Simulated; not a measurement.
Reactions of CH₃AlBrF (`F[CH2][AlH][Br]`).

Calculated with an electronic-structure code (gas phase, PBE0-D4/def2-TZVP geometries, no zero-point term in ΔE). CCSD(T)/CBS is the MP2 limit (def2-TZVPP, def2-QZVPP) plus CCSD(T) − MP2 in def2-TZVPP, frozen cores. This one scheme is used for every species. DFT in def2-TZVPP. Elements past krypton have def2 core potentials. For Br, Se, Te outer-core shells are correlated without core-valence functions, which leaves a few kJ/mol of doubt a bond. Scalar relativity is left out up to krypton. Each species was taken in one conformer, which may not be the lowest. Close contacts that the SMILES don't draw, and that count in the energies: Al···F 2.01 Å in `FC[Se][AlH2]`.

| reaction | B2PLYP (kcal/mol) | ωB97X-V (kcal/mol) | r2SCAN-D4 (kcal/mol) | CCSD(T)/CBS(def2) (kcal/mol) |
| --- | --- | --- | --- | --- |
| `F[CH2][AlH][Br]` + `[F][Al]1[NH][SiH2]1` → `F[CH2][AlH][F]` + `[Br][Al]1[NH][SiH2]1` | -1.5 | -1.1 | -1.3 | -1.1 |
| `F[CH2][AlH][Br]` + SiH₄ → `[SiH3][CH2][AlH][Br]` + H–F | -29.4 | -29.0 | -30.7 | -33.6 |
| `F[CH2][AlH][Br]` + H₂Te → `FC[TeH]` + `[AlH2][Br]` | 4.0 | 4.4 | 4.2 | 3.3 |
| `F[CH2][AlH][Br]` + H–F → `F[CH2][AlH][F]` + HBr | -6.3 | -5.4 | -4.9 | -4.0 |
| `F[CH2][AlH][Br]` + `B[SiH2]F` → `[F][AlH][Br]` + `B[SiH2]CF` | -14.6 | -14.4 | -15.0 | -15.0 |
| `F[CH2][AlH][Br]` + NH₃ → `[NH2][AlH][Br]` + fluoromethane | -30.5 | -29.4 | -29.6 | -29.8 |
| `F[CH2][AlH][Br]` + `[AlH2][SeH]` → `FC[Se][AlH2]` + `[AlH2][Br]` | 5.3 | 4.1 | 5.2 | 4.1 |

Largest T1 diagnostic: 0.014, for `[F][Al]1[NH][SiH2]1`.

Wall-clock times of runs on species here (2 to 10 atoms): PBE0-D4/def2-TZVPP single point (19 runs), 0.15 to 5 s each on 2 to 4 threads; PBE0-D4/def2-TZVP vibrational analysis (17 runs), 1.2 s to 2.8 min each on 2 threads. They ran on various AMD EPYC, Arm Neoverse and Intel Xeon processors (where recorded). Some hosts were shared, so the times are rough. The program was a development build.
